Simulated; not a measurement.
A set of 12 reactions (hydrolysis), with CCSD(T)/CBS values in kJ/mol:

```json
{"reaction": "`C=NB(C)[SiH3]` + H₂O → `O[SiH3]` + `C=NBC`", "ΔE": "-88.9"}
{"reaction": "`[CH3][GeH2][B](O)O` + H₂O → `OB(O)O` + `[CH3][GeH3]`", "ΔE": "-138.7"}
{"reaction": "`C#C[SiH2][AlH][Cl]` + H₂O → `C#C[SiH2]O` + `[AlH2][Cl]`", "ΔE": "-83.3"}
{"reaction": "`O[SiH]([AlH2])S` + H₂O → `[OH][AlH2]` + `O[SiH2]S`", "ΔE": "-138.4"}
{"reaction": "`OB[Si](F)([SiH3])Cl` + H₂O → `O[Si](F)([SiH3])Cl` + `BO`", "ΔE": "-136.2"}
{"reaction": "`COB(F)[CH2][AlH2]` + H₂O → `COB(O)F` + `[CH3][AlH2]`", "ΔE": "-94.8"}
{"reaction": "`OBCCO` + H₂O → `OBCO` + CH₃OH", "ΔE": "68.0"}
{"reaction": "`[NH2][Al]([NH2])[SiH2][SiH3]` + H₂O → `O[SiH2][SiH3]` + `[NH2][AlH][NH2]`", "ΔE": "-55.0"}
{"reaction": "`C[Se][Ti]([Cl])([Cl])[Cl]` + H₂O → `[OH][Ti]([Cl])([Cl])[Cl]` + `C[SeH]`", "ΔE": "-7.5"}
{"reaction": "`C[N](C)[Sn][F]` + H₂O → `[OH][Sn][F]` + `CNC`", "ΔE": "-6.8"}
{"reaction": "`[CH3][GeH]([OH])[SeH]` + H₂O → CH₃OH + `[OH][GeH2][SeH]`", "ΔE": "106.6"}
{"reaction": "`N[SiH](N)O[SiH3]` + H₂O → `N[SiH](N)O` + `O[SiH3]`", "ΔE": "23.2"}
```

Isolated molecules relaxed with PBE0-D4/def2-TZVP; ΔE leaves out vibrations. CBS: MP2 limit from def2 TZ/QZ plus the TZ coupled-cluster correction, frozen cores. This one scheme is used for every species. Functionals use def2-TZVPP. B3LYP here is the variant with VWN-RPA as its local correlation; programs differ in this. Elements past krypton have def2 core potentials. For Ge, Se, Sn, Ti outer-core shells are correlated without core-valence functions, which leaves a few kJ/mol of doubt a bond. Scalar relativity is left out up to krypton. Each species was taken in one conformer, which may not be the lowest. Close contacts that the SMILES don't draw, and that count in the energies: S···Al 2.49 Å in `O[SiH]([AlH2])S`.

Problem. Give the mean, mean absolute and largest difference (level minus CCSD(T)/CBS, kJ/mol) for: PBE-D4, B3LYP-D4, ωB97X-V, ωB97M-V, B2PLYP, PBE, r2SCAN, PBE0, HF/def2-TZVPP, MP2/def2-TZVPP, SCS-MP2/def2-TZVPP, CCSD(T)/def2-TZVPP, HF/def2-QZVPP, MP2/CBS(def2). (Best estimate.)

Solution. The program gave:
| level | mean | mean absolute | largest |
| --- | --- | --- | --- |
| PBE-D4 | 6.5 | 12.5 | 30.5 |
| B3LYP-D4 | -6.0 | 6.0 | -14.1 |
| ωB97X-V | -8.6 | 8.6 | -31.2 |
| ωB97M-V | -8.5 | 8.5 | -24.3 |
| B2PLYP | -10.1 | 10.1 | -13.2 |
| PBE | 1.6 | 12.9 | 25.0 |
| r2SCAN | -5.4 | 6.5 | -16.3 |
| PBE0 | -1.5 | 10.0 | -18.7 |
| HF/def2-TZVPP | -29.7 | 29.7 | -52.4 |
| MP2/def2-TZVPP | -1.8 | 6.6 | 14.5 |
| SCS-MP2/def2-TZVPP | -7.9 | 7.9 | -16.6 |
| CCSD(T)/def2-TZVPP | -2.8 | 2.9 | -8.5 |
| HF/def2-QZVPP | -30.3 | 30.3 | -52.0 |
| MP2/CBS(def2) | 1.0 | 6.5 | 23.0 |

The largest T1 diagnostic in the set is 0.025, for `C[Se][Ti]([Cl])([Cl])[Cl]` (customary mark 0.02).

CCSD(T)/CBS is a level of theory with its own doubt, and the functionals carry their triple-zeta basis error, so these figures describe this set and don't rank the functionals.

Wall times of runs on species here (3 to 14 atoms): PBE-D4/def2-TZVPP single point (35 runs), 0.25 to 17 s each on 2 to 4 threads, plus one NVIDIA H100 GPU for 2 of the runs; B3LYP-D4/def2-TZVPP single point (35 runs), 0.25 to 16 s each on 2 to 4 threads, plus one NVIDIA H100 GPU for 2 of the runs; wB97X-V/def2-TZVPP single point (35 runs), 0.5 to 18 s each on 2 to 4 threads, plus one NVIDIA H100 GPU for 2 of the runs; MP2/def2-QZVPP single point (26 runs), 3.1 to 39 s each on 2 to 4 threads, plus one NVIDIA H100 GPU for 2 of the runs; CCSD(T)/def2-TZVPP single point (35 runs), 0.3 s to 18 min each on 2 to 4 threads, plus one NVIDIA H100 GPU for 4 of the runs; PBE0-D4/def2-TZVP vibrational analysis (28 runs), 0.8 s to 3.3 min each on 2 to 4 threads, plus one NVIDIA H100 GPU for one of the runs. They ran on various AMD EPYC, Arm Neoverse and Intel Xeon processors (where recorded). Some hosts and some GPUs were shared, and the program was a development build.
